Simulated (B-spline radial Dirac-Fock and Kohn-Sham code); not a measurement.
Two-hole binding energies of Fm

System: the Fm atom in the configuration [Rn] 5f13 7s1 (not the ground configuration).

Model: Dirac-Fock energy differences between relaxed states, corrected for Breit and QED terms. Program: an atomic code on a B-spline grid. U is the two-hole binding energy less the two single-hole energies, the effective repulsion of the holes after relaxation. Each two-hole energy is an average over J within one jj subconfiguration.

```
          holes  E(a) (eV)  E(b) (eV)  E(ab) (eV)  U (eV)
           1s⁻²   141916.4   141916.4    286218.9  2386.1
   1s⁻¹ 3p3/2⁻¹   141916.4     5411.5    147487.9   160.0
   1s⁻¹ 3d3/2⁻¹   141916.4     4751.0    146822.6   155.2
   1s⁻¹ 3d5/2⁻¹   141916.4     4490.6    146549.5   142.5
   2p1/2⁻¹ 3s⁻¹    26637.9     7211.1     33997.8   148.8
   2s⁻¹ 3p3/2⁻¹    27581.2     5411.5     33123.0   130.3
2p1/2⁻¹ 3d3/2⁻¹    26637.9     4751.0           ?       ?
   2p3/2⁻¹ 3s⁻¹    20863.1     7211.1     28214.0   139.8
        3p1/2⁻²     6781.5     6781.5     13678.8   115.8
        3p3/2⁻²     5411.5     5411.5     10911.4    88.5
3d3/2⁻¹ 3d5/2⁻¹     4751.0     4490.6      9349.2   107.6
        4d3/2⁻²     1067.8     1067.8      2171.1    35.5
        5d3/2⁻²      151.3      151.3       319.2    16.5
        5d5/2⁻²      137.0      137.0       290.5    16.5
```

**Question.** Give the missing two-hole energy and U.

**Answer.** E(ab) = 31538.6 eV and U = 149.7 eV.

Values without a named source are computed, but for edge energies of neutral atoms, which are taken from tables.
